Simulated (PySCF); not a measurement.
PySCF input (M06-L/def2-TZVPD):

```python
from pyscf import gto, scf, dft

mol = gto.M(
    atom='''
    N    -1.11076460    0.28030163    0.08055712
    C     0.07200670   -0.43871130    0.00329552
    O     1.12407232    0.08963808   -0.18420903
    H    -1.64926656   -0.04694835    0.88999938
    ''',
    basis='def2-tzvpd',
    charge=0,
    spin=2,
    verbose=4,
)

mf = dft.UKS(mol, xc='m06l').density_fit(auxbasis='def2-universal-jkfit')
mf.grids.level = 4
mf.conv_tol = 1e-9
mf.max_cycle = 100
mf.max_memory = 1500
mf.kernel()
if not mf.converged:
    mf = mf.newton()
    mf.kernel(mf.make_rdm1())
for _ in range(2):
    mo, _, stable, _ = mf.stability(return_status=True)
    if stable:
        break
    mf.kernel(mf.make_rdm1(mo, mf.mo_occ))
mf.analyze()
```

Output:

```
PySCF version 2.14.0

[INPUT] verbose = 4
[INPUT] num. atoms = 4
[INPUT] num. electrons = 22
[INPUT] charge = 0
[INPUT] spin (= nelec alpha-beta = 2S) = 2
[INPUT] symmetry False subgroup None
[INPUT] Mole.unit = angstrom
[INPUT] Symbol           X                Y                Z      unit          X                Y                Z       unit  Magmom
[INPUT]  1 N     -1.110764600000   0.280301630000   0.080557120000 AA   -2.099040882862   0.529693312969   0.152230894184 Bohr   0.0
[INPUT]  2 C      0.072006700000  -0.438711300000   0.003295520000 AA    0.136072942134  -0.829044204752   0.006227630238 Bohr   0.0
[INPUT]  3 O      1.124072320000   0.089638080000  -0.184209030000 AA    2.124188829004   0.169391421532  -0.348104616372 Bohr   0.0
[INPUT]  4 H     -1.649266560000  -0.046948350000   0.889999380000 AA   -3.116662104804  -0.088719523500   1.681855079233 Bohr   0.0

nuclear repulsion = 57.1000219593736
number of shells = 45
number of NR pGTOs = 170
number of NR cGTOs = 123
basis = def2-tzvpd
ecp = {}

******** <class 'pyscf.df.df_jk.DFUKS'> ********
method = DFUKS
initial guess = minao
damping factor = 0
level_shift factor = 0
DIIS = <class 'pyscf.scf.diis.CDIIS'>
diis_start_cycle = 1
diis_space = 8
diis_damp = 0
SCF conv_tol = 1e-09
SCF conv_tol_grad = None
SCF max_cycles = 100
direct_scf = False
number electrons alpha = 12  beta = 10
XC library pyscf.dft.libxc version 7.1.2
    S. Lehtola, C. Steigemann, M. J. T. Oliveira, and M. A. L. Marques,  SoftwareX 7, 1–5 (2018)
XC functionals = m06l
    Y. Zhao and D. G. Truhlar,  J. Chem. Phys. 125, 194101 (2006)
    Y. Zhao and D. G. Truhlar,  J. Chem. Phys. 125, 194101 (2006)
    Y. Zhao and D. G. Truhlar,  Theor. Chem. Acc. 120, 215 (2008)
radial grids:
    Treutler-Ahlrichs [JCP 102, 346 (1995); DOI:10.1063/1.469408] (M4) radial grids

becke partition: Becke, JCP 88, 2547 (1988); DOI:10.1063/1.454033
pruning grids: <function nwchem_prune>
grids dens level: 4
symmetrized grids: False
atomic radii adjust function: <function treutler_atomic_radii_adjust>
small_rho_cutoff = 0
Set gradient conv threshold to 3.16228e-05
tot grids = 100456
init E= -168.902779748796
  alpha nocc = 12  HOMO = -0.175569550380708  LUMO = -0.0575761054621928
  beta  nocc = 10  HOMO = -0.364902710678109  LUMO = -0.289245699061102

WARN: HOMO -0.175569550380708 >= LUMO -0.289245699061102

cycle= 1 E= -168.498921724896  delta_E= 0.404  |g|= 0.495  |ddm|= 1.37
[...]
WARN: HOMO -0.191817150961043 >= LUMO -0.201661876501326

Extra cycle  E= -168.598172132104  delta_E= 8.76e-11  |g|= 2.23e-05  |ddm|= 2.32e-05
converged SCF energy = -168.598172132104  <S^2> = 2.0111681  2S+1 = 3.0074362
uhf_internal: lowest eigs of H = [0.15218221 0.23716921 0.27403853]
<class 'pyscf.df.df_jk.DFUKS'> wavefunction is stable in the internal stability analysis
**** SCF Summaries ****
Total Energy =                        -168.598172132104253
Nuclear Repulsion Energy =              57.100021959373571
One-electron Energy =                 -342.026411911609330
Two-electron Energy =                  116.328217820131499
Two-electron Coulomb Energy =          137.513494349802613
DFT Exchange-Correlation Energy =      -21.185276529671118
HOMO-LUMO gap [eV] =                    -0.267888626937598
**** MO energy ****
                             alpha | beta                alpha | beta
MO #1   energy= -19.0347825281763  | -19.0219150466409  occ= 1 | 1
MO #2   energy= -14.2553445110682  | -14.2350612221556  occ= 1 | 1
MO #3   energy= -10.1669183670183  | -10.1594846548295  occ= 1 | 1
MO #4   energy= -1.09145315313853  | -1.05618494694703  occ= 1 | 1
MO #5   energy= -0.907117153644908 | -0.837881075214288 occ= 1 | 1
MO #6   energy= -0.565605441675569 | -0.537565500887066 occ= 1 | 1
MO #7   energy= -0.481511710736235 | -0.45032765250436  occ= 1 | 1
MO #8   energy= -0.441007778023021 | -0.401488480004772 occ= 1 | 1
MO #9   energy= -0.423034025595666 | -0.368699042408984 occ= 1 | 1
MO #10  energy= -0.344973206588492 | -0.309809968924753 occ= 1 | 1
MO #11  energy= -0.317527877276664 | -0.201661876501326 occ= 1 | 0
MO #12  energy= -0.191817150961043 | -0.108302188724672 occ= 1 | 0
MO #13  energy= -0.0540831661184882 | -0.0168826972954257 occ= 0 | 0
MO #14  energy= 0.00428834131487932 | 0.0221759969920043 occ= 0 | 0
MO #15  energy= 0.0414471599982527 | 0.0600489776103927 occ= 0 | 0
MO #16  energy= 0.0607697186334207 | 0.0812918172229643 occ= 0 | 0
MO #17  energy= 0.0627875120615103 | 0.0920786106923766 occ= 0 | 0
MO #18  energy= 0.0894037611096614 | 0.111654286849039  occ= 0 | 0
MO #19  energy= 0.117890090519232  | 0.129990290867124  occ= 0 | 0
MO #20  energy= 0.12883624694027   | 0.141227022104193  occ= 0 | 0
MO #21  energy= 0.17467834116793   | 0.188819463726118  occ= 0 | 0
MO #22  energy= 0.187878470869094  | 0.194147399877922  occ= 0 | 0
MO #23  energy= 0.208067952371147  | 0.207288043879853  occ= 0 | 0
MO #24  energy= 0.225076029881261  | 0.225750710118129  occ= 0 | 0
MO #25  energy= 0.228268246668899  | 0.239513451133182  occ= 0 | 0
MO #26  energy= 0.272152893453701  | 0.274165728600408  occ= 0 | 0
MO #27  energy= 0.303509789949321  | 0.307975334646075  occ= 0 | 0
MO #28  energy= 0.307425684052249  | 0.320728309499552  occ= 0 | 0
MO #29  energy= 0.327377201244726  | 0.33331906044839   occ= 0 | 0
MO #30  energy= 0.329075295569827  | 0.342614799821577  occ= 0 | 0
MO #31  energy= 0.345929878104155  | 0.356095380801984  occ= 0 | 0
MO #32  energy= 0.355998084089026  | 0.365653505561456  occ= 0 | 0
MO #33  energy= 0.364218084038435  | 0.386076867425928  occ= 0 | 0
MO #34  energy= 0.389268995788012  | 0.407844994096084  occ= 0 | 0
MO #35  energy= 0.420417242424392  | 0.428641510891478  occ= 0 | 0
MO #36  energy= 0.437869953647528  | 0.440383734087109  occ= 0 | 0
MO #37  energy= 0.448311799342531  | 0.453831962145284  occ= 0 | 0
MO #38  energy= 0.494300250152496  | 0.498682126435223  occ= 0 | 0
MO #39  energy= 0.511132026191203  | 0.513143070110836  occ= 0 | 0
MO #40  energy= 0.511617107820124  | 0.514750999166196  occ= 0 | 0
MO #41  energy= 0.528471706014398  | 0.528512627915208  occ= 0 | 0
MO #42  energy= 0.541208245326101  | 0.555149815240149  occ= 0 | 0
MO #43  energy= 0.588238805046956  | 0.606161497563147  occ= 0 | 0
MO #44  energy= 0.614396078795984  | 0.623871148820434  occ= 0 | 0
MO #45  energy= 0.651296667596318  | 0.653438879052228  occ= 0 | 0
MO #46  energy= 0.668622282142105  | 0.686443643017149  occ= 0 | 0
MO #47  energy= 0.68816340268231   | 0.714946570659912  occ= 0 | 0
MO #48  energy= 0.728924329780149  | 0.74839684438226   occ= 0 | 0
MO #49  energy= 0.786512975544156  | 0.797877520485262  occ= 0 | 0
MO #50  energy= 0.807781521872895  | 0.818843280989794  occ= 0 | 0
MO #51  energy= 0.827554753078661  | 0.837743833373987  occ= 0 | 0
MO #52  energy= 0.889478381288068  | 0.904373520458307  occ= 0 | 0
MO #53  energy= 0.914161950948367  | 0.936373126040781  occ= 0 | 0
MO #54  energy= 0.931334635844913  | 0.948713520931006  occ= 0 | 0
MO #55  energy= 1.01022974738054   | 1.02454782211544   occ= 0 | 0
MO #56  energy= 1.02062764923893   | 1.0327009915307    occ= 0 | 0
MO #57  energy= 1.17842179663484   | 1.20980239621023   occ= 0 | 0
MO #58  energy= 1.20993440618269   | 1.23608578180676   occ= 0 | 0
MO #59  energy= 1.32763044425149   | 1.35018549249084   occ= 0 | 0
MO #60  energy= 1.36459351642066   | 1.38772285160002   occ= 0 | 0
MO #61  energy= 1.44001777594839   | 1.45621688035265   occ= 0 | 0
MO #62  energy= 1.45797431592648   | 1.50611113233138   occ= 0 | 0
MO #63  energy= 1.60733816348204   | 1.61952958491679   occ= 0 | 0
MO #64  energy= 1.65287912905672   | 1.68535870786711   occ= 0 | 0
MO #65  energy= 1.69216448848944   | 1.71613952843276   occ= 0 | 0
MO #66  energy= 1.72888288050548   | 1.75407063447745   occ= 0 | 0
MO #67  energy= 1.8042134952884    | 1.82861969698823   occ= 0 | 0
MO #68  energy= 1.90183724268743   | 1.91041867475431   occ= 0 | 0
MO #69  energy= 1.92960825121045   | 1.94424287196464   occ= 0 | 0
MO #70  energy= 1.94827371103777   | 1.96012109542711   occ= 0 | 0
MO #71  energy= 2.04188395544586   | 2.054310843315     occ= 0 | 0
MO #72  energy= 2.12690321900178   | 2.13445910995845   occ= 0 | 0
MO #73  energy= 2.14481412019009   | 2.15257897939086   occ= 0 | 0
MO #74  energy= 2.21377588240677   | 2.21265532779772   occ= 0 | 0
MO #75  energy= 2.31965092842982   | 2.33467494089711   occ= 0 | 0
MO #76  energy= 2.37992448914461   | 2.41103431817591   occ= 0 | 0
MO #77  energy= 2.4774314298409    | 2.52558541745447   occ= 0 | 0
MO #78  energy= 2.7230430346831    | 2.73240993583773   occ= 0 | 0
MO #79  energy= 2.76837342464714   | 2.79887476651161   occ= 0 | 0
MO #80  energy= 2.7781535773033    | 2.80859033513377   occ= 0 | 0
MO #81  energy= 2.81634531327317   | 2.85014641794466   occ= 0 | 0
MO #82  energy= 2.88008103960449   | 2.90649557803787   occ= 0 | 0
MO #83  energy= 2.99696674390338   | 3.04453013882901   occ= 0 | 0
MO #84  energy= 3.05154043211746   | 3.08489464704186   occ= 0 | 0
MO #85  energy= 3.11069540743308   | 3.17885290298669   occ= 0 | 0
MO #86  energy= 3.13853819876919   | 3.1968372853147    occ= 0 | 0
MO #87  energy= 3.17041783913909   | 3.21774588651235   occ= 0 | 0
MO #88  energy= 3.24684373542206   | 3.29502672633673   occ= 0 | 0
MO #89  energy= 3.29406295265343   | 3.3292892149957    occ= 0 | 0
MO #90  energy= 3.34455967938866   | 3.39300557076053   occ= 0 | 0
MO #91  energy= 3.43324879678316   | 3.46869595152572   occ= 0 | 0
MO #92  energy= 3.58104558096365   | 3.62687895697002   occ= 0 | 0
MO #93  energy= 3.61269570969504   | 3.67369525887712   occ= 0 | 0
MO #94  energy= 3.7836569308799    | 3.82754726040128   occ= 0 | 0
MO #95  energy= 3.93938393246603   | 3.99180028819758   occ= 0 | 0
MO #96  energy= 4.24114629353261   | 4.30230865397419   occ= 0 | 0
MO #97  energy= 4.34366841812099   | 4.39986533077169   occ= 0 | 0
MO #98  energy= 4.40020119888715   | 4.4352674983861    occ= 0 | 0
MO #99  energy= 4.54941276047906   | 4.58866625408672   occ= 0 | 0
MO #100 energy= 4.71237576814266   | 4.77830609624743   occ= 0 | 0
MO #101 energy= 4.77021478610134   | 4.83538575738898   occ= 0 | 0
MO #102 energy= 4.78356165337673   | 4.85932971895848   occ= 0 | 0
MO #103 energy= 4.88989746284789   | 4.9524331099355    occ= 0 | 0
MO #104 energy= 5.0697420763398    | 5.07857765181303   occ= 0 | 0
```
